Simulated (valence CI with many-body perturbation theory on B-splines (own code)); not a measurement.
From CI to CI+MBPT in Es17+

Calculated by relativistic CI+MBPT: four valence electrons over a frozen Dirac-Fock core [Xe] 4f14 5d10, a basis of 8 s, 8 p, 9 d, 9 f, 6 g, 3 h, 2 i functions for each j, with the one-electron correlation potential Σ1, the two-electron term Σ2, the three-electron term Σ3, Breit, model QED; selected CI, second order for the rest, scaled by the run's own slope (own B-spline code, finite nucleus).

No measured spectrum was set against this ion. As an estimate, terms of the open shell hold to a few per cent of their energy, and close levels can change places; configurations with another count of f electrons can be misplaced by thousands of cm⁻¹. Core correlation moves these levels by up to 20000 cm⁻¹, and in measured spectra 5 to 20 % of such shifts remained as error; rates that hang on mixing are uncertain with them.

Each rung adds one term. CI alone is the Dirac-Coulomb CI over the frozen core; QED comes last and gives the full result, which names the levels. Energies are above (5f5/2^2 6s^2) J=4 on the same rung, in eV. A blank means that the level has no clear partner on that rung.

Levels are named by their leading jj configuration (3d3/2^4 stands for four electrons in 3d with j = 3/2), which in mixed levels can hold well under half, so a name can repeat and another be missing. Letters in brackets count levels of one name in rising energy.

```csv
Level,CI alone
(5f5/2^2 6s^2) J=2,0.479
(5f5/2 5f7/2 6s^2) J=5,2.542
(5f5/2 6s^2 6p1/2) J=3,0.575
(5f5/2 5f7/2 6s^2) J=4,2.601
(5f5/2 6s^2 6p1/2) J=2,2.646
(5f5/2 5f7/2 6s^2) J=6,4.442
(5f5/2 5f7/2 6s^2) J=2,5.358
(5f5/2 5f7/2 6s^2) J=1,6.270
(5f7/2 6s^2 6p1/2) J=3,4.337
(5f7/2^2 6s^2) J=6,7.046
(5f7/2^2 6s^2) J=2,8.369
(5f7/2^2 6s^2) J=0,12.723
(5f5/2^3 6s) J=5,27.169
(5f5/2^3 6s) J=1,27.992
(5f5/2^2 5f7/2 6s) J=6 [a],28.920
(5f5/2^2 6s 6p1/2) J=5,28.053
```

What do these energies become with core correlation, Breit and QED?

(5f5/2^2 6s^2) J=2 0.974 (+0.4957); (5f5/2 5f7/2 6s^2) J=5 2.618 (+0.0758); (5f5/2 6s^2 6p1/2) J=3 2.835 (+2.260); (5f5/2 5f7/2 6s^2) J=4 3.128 (+0.5279); (5f5/2 6s^2 6p1/2) J=2 4.261 (+1.615); (5f5/2 5f7/2 6s^2) J=6 4.513 (+0.0714); (5f5/2 5f7/2 6s^2) J=2 5.411 (+0.0536); (5f5/2 5f7/2 6s^2) J=1 6.193 (-0.0775); (5f7/2 6s^2 6p1/2) J=3 6.430 (+2.093); (5f7/2^2 6s^2) J=6 6.938 (-0.1077); (5f7/2^2 6s^2) J=2 8.474 (+0.1051); (5f7/2^2 6s^2) J=0 13.318 (+0.5945); (5f5/2^3 6s) J=5 25.832 (-1.3364); (5f5/2^3 6s) J=1 26.936 (-1.0564); (5f5/2^2 5f7/2 6s) J=6 [a] 27.491 (-1.4288); (5f5/2^2 6s 6p1/2) J=5 28.592 (+0.5387).

How does the ionisation energy move along the ladder, and which term matters most?

CI alone 327.27, + Σ1 329.76, + Σ2 331.53, + Σ3 331.46, + Breit 331.51, + QED 331.59 eV. The largest step is Σ1, 2.49 eV. NIST lists 342 ± 17 eV (theoretical).

The calculation behind this took 9.9 min of wall time on one thread of Intel Xeon at 2.3 GHz. The host was shared, so the time is rough.
